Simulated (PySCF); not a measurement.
Molecule: `InChI=1S/C6H6BF2N/c8-7(9)5-2-1-3-6(10)4-5/h1-4H,10H2`.

Bonds (- single, = double, # triple, : aromatic): N1-C2, C2:C3, C3:C4, C4:C5, C5:C6, C6-B7, B7-F8, B7-F9, C6:C10, C10:C2. N1 carries H11, H12; C3 carries H13; C4 carries H14; C5 carries H15; C10 carries H16.

Frames of a GFN2-xTB Langevin trajectory at 200 K; GIAO PBE0/pcSseg-1 shieldings in PySCF, gas phase, non-relativistic; equivalent atoms averaged within each frame.

References, each an isolated molecule treated in the same way: NH3 for ¹⁵N (σref 267.73); ¹³C (σref 186.93) and ¹H (σref 31.72) vs TMS; ¹¹B (σref 100.07) vs BF3·OEt2; ¹⁹F (σref 170.95) vs CFCl3. The references are static minima.

Question: How do the shifts (ppm) fluctuate along the trajectory?

Answer: 
```csv
time (fs),N1,C2,C6,C10,C5,C4,C3,B7,F8/F9,H15
optimised geometry,76.3,151.5,130.6,125.4,131.2,134.6,122.6,24.3,-93.5,7.48
250,71.8,149.6,137.7,132.5,131.0,129.1,118.8,23.6,-95.0,7.85
425,86.0,153.3,125.7,117.6,130.6,143.0,132.2,24.4,-85.5,7.77
625,90.2,161.3,133.8,127.4,128.1,136.8,123.0,24.5,-88.0,6.83
800,83.4,153.1,143.8,131.7,138.5,137.9,124.4,23.7,-90.9,8.10
1000,90.2,152.8,134.4,127.3,133.9,137.6,125.6,25.3,-88.5,8.20
mean of frames,84.3,154.0,135.1,127.3,132.4,136.9,124.8,24.3,-89.6,7.75
standard deviation,7.6,4.3,6.6,5.9,4.0,5.0,4.9,0.7,3.6,0.54
```

5 frames give an uncertainty of the mean of about the standard deviation over 2.2 at best, since frames this close in time may not be independent; classical motion lacks zero-point vibration, and the reference would need the same averaging.

Timing: 6 timed runs behind this (PBE0/pcSseg-1 NMR shielding; inputs of 16 atoms) took 56 to 97 s of wall time each (median 57 s), on one thread of Arm Neoverse N1 or Intel Xeon at 2.5 GHz. The hosts were shared, so the times are rough.
